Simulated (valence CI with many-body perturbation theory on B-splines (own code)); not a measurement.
## Forbidden lines of Cf XXVII

Calculated by configuration interaction combined with many-body perturbation theory (CI+MBPT): four valence electrons over a frozen Dirac-Fock core [Xe] 4f14, a basis of 9 s, 9 p, 10 d, 8 f, 5 g, 3 h, 1 i functions for each j, with the one-electron correlation potential Σ1 (screened to all orders), the two-electron term Σ2, the three-electron term Σ3, Breit, model QED; selected single and double excitations, second order for the rest (own B-spline code, finite nucleus).

No measured spectrum was set against this ion. As an estimate, large intervals hold to a few tenths of a per cent, small ones and those within an open d or f shell to about a per cent. Only levels of the ground parity were solved; by the run's estimate the other parity begins above the list, which can be wrong where configurations are misplaced.

Lines 1 to 50 of 118 in falling wavelength, among levels below 627690 cm⁻¹, chosen from the decays that carry over 1 % of a level's rate. Wavelengths and rates use the calculated energies. Weak lines are less certain than strong ones. Lines between different terms over intervals too small for the method are left out, as are lines whose strength nearly cancels. The highest levels of a list are the least certain.

Levels are named by their leading jj configuration (3d3/2^4 stands for four electrons in 3d with j = 3/2), which in mixed levels can hold well under half, so a name can repeat and another be missing. Letters in brackets count levels of one name in rising energy.

```tsv
λ vac (nm)	Upper	Lower	Type	A (s⁻¹)	Branch %
1492	(5d3/2^3 5d5/2) J=3	(5d3/2^3 5d5/2) J=2	M1	3.65e+00	31.5
1301	(5d3/2^2 5d5/2^2) J=6	(5d3/2^2 5d5/2^2) J=5	M1	3.21e+00	16.4
1015	(5d3/2^3 5d5/2) J=3	(5d3/2^3 5d5/2) J=4	M1	7.90e+00	68.2
371.5	(5d3/2^2 5d5/2^2) J=4 [b]	(5d3/2^2 5d5/2^2) J=3 [a]	M1	1.19e+02	1.5
340.7	(5d3/2^3 5d5/2) J=2	(5d3/2^3 5d5/2) J=1	M1	3.90e+02	80.8
311.7	(5d3/2^2 5d5/2^2) J=2 [d]	(5d3/2^2 5d5/2^2) J=2 [c]	M1	2.72e+02	7.0
271.4	(5d3/2^2 5d5/2^2) J=2 [b]	(5d3/2^2 5d5/2^2) J=2 [a]	M1	2.51e+02	2.1
265.5	(5d3/2 5d5/2^3) J=0	(5d3/2 5d5/2^3) J=1 [a]	M1	4.67e+02	1.1
175.4	(5d3/2^2 5d5/2^2) J=2 [d]	(5d3/2^2 5d5/2^2) J=2 [b]	M1	1.92e+02	4.9
163.2	(5d3/2^2 5d5/2^2) J=2 [d]	(5d3/2^2 5d5/2^2) J=3 [b]	M1	5.87e+01	1.5
155.2	(5d3/2^2 5d5/2^2) J=4 [c]	(5d3/2^2 5d5/2^2) J=4 [a]	M1	5.62e+02	4.0
145.7	(5d3/2^2 5d5/2^2) J=2 [d]	(5d3/2^2 5d5/2^2) J=1	M1	7.15e+01	1.8
145.3	(5d3/2 5d5/2^3) J=2 [b]	(5d3/2 5d5/2^3) J=3 [a]	M1	5.40e+02	1.1
142.9	(5d3/2 5d5/2^3) J=3 [a]	(5d3/2^2 5d5/2^2) J=4 [c]	M1	9.26e+02	1.0
133.9	(5d3/2 5d5/2^3) J=2 [a]	(5d3/2^2 5d5/2^2) J=2 [d]	M1	7.47e+02	1.0
132.7	(5d3/2 5d5/2^3) J=1 [b]	(5d3/2^2 5d5/2^2) J=0 [b]	M1	3.31e+03	4.9
126.3	(5d3/2 5d5/2^3) J=3 [b]	(5d3/2^2 5d5/2^2) J=2 [d]	M1	1.16e+03	2.1
116.6	(5d3/2^2 5d5/2^2) J=2 [d]	(5d3/2^2 5d5/2^2) J=3 [a]	M1	2.74e+02	7.0
110.7	(5d5/2^4) J=4	(5d3/2 5d5/2^3) J=3 [c]	M1	1.50e+03	1.2
106.5	(5d3/2^2 5d5/2^2) J=2 [d]	(5d3/2^2 5d5/2^2) J=2 [a]	M1	4.61e+01	1.2
103.6	(5d3/2^2 5d5/2^2) J=2 [a]	(5d3/2^3 5d5/2) J=3	M1	8.03e+02	1.2
101.2	(5d3/2^2 5d5/2^2) J=0 [b]	(5d3/2^2 5d5/2^2) J=1	M1	6.02e+03	28.5
97.40	(5d3/2^2 5d5/2^2) J=4 [a]	(5d3/2^3 5d5/2) J=3	M1	3.96e+03	10.8
96.84	(5d3/2^2 5d5/2^2) J=2 [a]	(5d3/2^3 5d5/2) J=2	M1	1.05e+04	16.2
96.48	(5d3/2 5d5/2^3) J=3 [a]	(5d3/2^2 5d5/2^2) J=2 [b]	M1	1.17e+03	1.3
95.53	(5d3/2^2 5d5/2^2) J=3 [a]	(5d3/2^3 5d5/2) J=3	M1	2.12e+04	57.6
94.83	(5d3/2 5d5/2^3) J=3 [a]	(5d3/2^2 5d5/2^2) J=4 [b]	M1	3.22e+03	3.5
94.78	(5d3/2 5d5/2^3) J=1 [b]	(5d3/2^2 5d5/2^2) J=2 [d]	M1	1.12e+04	16.7
93.85	(5d3/2 5d5/2^3) J=3 [c]	(5d3/2^2 5d5/2^2) J=2 [d]	M1	3.71e+03	7.9
93.67	(5d3/2 5d5/2^3) J=2 [a]	(5d3/2^2 5d5/2^2) J=2 [c]	M1	2.75e+03	3.7
92.09	(5d5/2^4) J=2	(5d3/2 5d5/2^3) J=3 [c]	M1	5.63e+03	4.5
89.91	(5d3/2 5d5/2^3) J=3 [b]	(5d3/2^2 5d5/2^2) J=2 [c]	M1	9.16e+02	1.7
89.78	(5d3/2^2 5d5/2^2) J=3 [a]	(5d3/2^3 5d5/2) J=2	M1	1.54e+04	42.0
88.87	(5d3/2^2 5d5/2^2) J=4 [a]	(5d3/2^3 5d5/2) J=4	M1	3.29e+04	89.2
88.46	(5d3/2^3 5d5/2) J=1	(5d3/2^4) J=0	M1	3.62e+04	100.0
88.19	(5d3/2 5d5/2^3) J=1 [a]	(5d3/2^2 5d5/2^2) J=2 [b]	M1	3.75e+03	3.2
86.62	(5d3/2 5d5/2^3) J=2 [b]	(5d3/2^2 5d5/2^2) J=2 [d]	M1	2.13e+03	4.3
84.96	(5d5/2^4) J=4	(5d3/2 5d5/2^3) J=3 [b]	M1	4.98e+03	4.1
83.97	(5d3/2 5d5/2^3) J=5	(5d3/2^2 5d5/2^2) J=4 [b]	M1	1.66e+04	36.5
82.87	(5d3/2 5d5/2^3) J=4 [a]	(5d3/2^2 5d5/2^2) J=5	M1	3.67e+03	4.5
80.29	(5d3/2^2 5d5/2^2) J=5	(5d3/2^3 5d5/2) J=4	M1	1.89e+04	99.8
79.99	(5d3/2 5d5/2^3) J=1 [a]	(5d3/2^2 5d5/2^2) J=1	M1	2.18e+04	18.8
77.94	(5d3/2 5d5/2^3) J=5	(5d3/2^2 5d5/2^2) J=6	M1	8.70e+03	19.1
77.83	(5d3/2^2 5d5/2^2) J=1	(5d3/2^3 5d5/2) J=2	M1	3.69e+04	98.3
77.44	(5d3/2^2 5d5/2^2) J=3 [b]	(5d3/2^3 5d5/2) J=3	M1	5.06e+03	19.9
76.99	(5d3/2 5d5/2^3) J=3 [c]	(5d3/2^2 5d5/2^2) J=4 [c]	M1	2.11e+04	45.1
76.52	(5d3/2 5d5/2^3) J=4 [a]	(5d3/2^2 5d5/2^2) J=3 [a]	M1	1.96e+04	23.8
76.39	(5d3/2 5d5/2^3) J=6	(5d3/2^2 5d5/2^2) J=6	M1	1.75e+04	45.2
75.99	(5d3/2^2 5d5/2^2) J=4 [b]	(5d3/2^3 5d5/2) J=3	M1	7.68e+03	94.4
75.97	(5d3/2^2 5d5/2^2) J=0 [a]	(5d3/2^3 5d5/2) J=1	M1	9.28e+04	100.0
```

Timing: the run behind this took 2.1 min of wall time on one thread of Arm Neoverse V2. The host was shared with other jobs, which can slow a run.
